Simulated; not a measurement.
**Ligand exchange: BH2Br + SiH2(OH)(SiH3) → BH2(OH) + SiH2(SiH3)Br**

Species: BH2Br `BBr`, singlet; SiH2(OH)(SiH3) (disilanol), singlet; BH2(OH), singlet; SiH2(SiH3)Br, singlet. The partners trade Br for OH: B–Br and Si–OH bonds give way to B–OH and Si–Br.

Shapes, held fixed at every level: PBE0-D4/def2-TZVP. Flexible molecules stand in one conformer, not always the lowest. Programs: an electronic-structure code. The zero-point and thermal change to 298 K, harmonic and unscaled (PBE0-D4/def2-TZVP), is +4.9 kJ/mol.

| level | kind | ΔH(298 K) (kJ/mol) | less CCSD(T)/def2-TZVPP | core time (sum over the molecules) |
| --- | --- | --- | --- | --- |
| HF/def2-TZVPP | Hartree–Fock | -64.2 | -1.2 | – |
| SPW92/def2-TZVPP | LDA | -72.7 | -9.7 | 8.5 s |
| PBE-D4/def2-TZVPP | GGA | -70.7 | -7.7 | 14 s |
| B3LYP-D4/def2-TZVPP | global hybrid | -68.4 | -5.4 | 24 s |
| wB97M-V/def2-TZVPP | range-separated hybrid | -69.8 | -6.8 | 57 s |
| B2PLYP/def2-TZVPP | double hybrid | -65.3 | -2.3 | 29 s |
| MP2/def2-TZVPP | perturbation theory | -64.1 | -1.1 | – |
| CCSD(T)/def2-TZVPP | coupled cluster or CI | -63.0 | 0.0 | 4.1 min |

The highest level, CCSD(T)/def2-TZVPP, gives ΔH(298 K) = -63.0 kJ/mol; the levels span -72.7 to -63.0. The column of differences is taken from that level and isn't an error. No measured value is set beside it here. Relativity is left out for Br unless named. Correlated rows may include outer-core shells of Br, which these sets cover unevenly. Core time is wall time times threads, on shared x86 and Arm servers, and rough.

Timing: 28 timed runs behind this (inputs of 4 to 9 atoms) took 0.7 s to 2.9 min of wall time each (median 2.9 s), on 2 threads of AMD EPYC 7R13 (where recorded), plus one NVIDIA H100 GPU for one of the runs. For example: PBE-D4/def2-TZVPP single point (4 runs), 0.75 to 3.1 s each on 2 threads; PBE0-D4/def2-TZVP vibrational analysis (4 runs), 13 s to 2.9 min each on 2 threads. This isn't a like-for-like benchmark. Some hosts and some GPUs were shared with other jobs. The program was a development build.
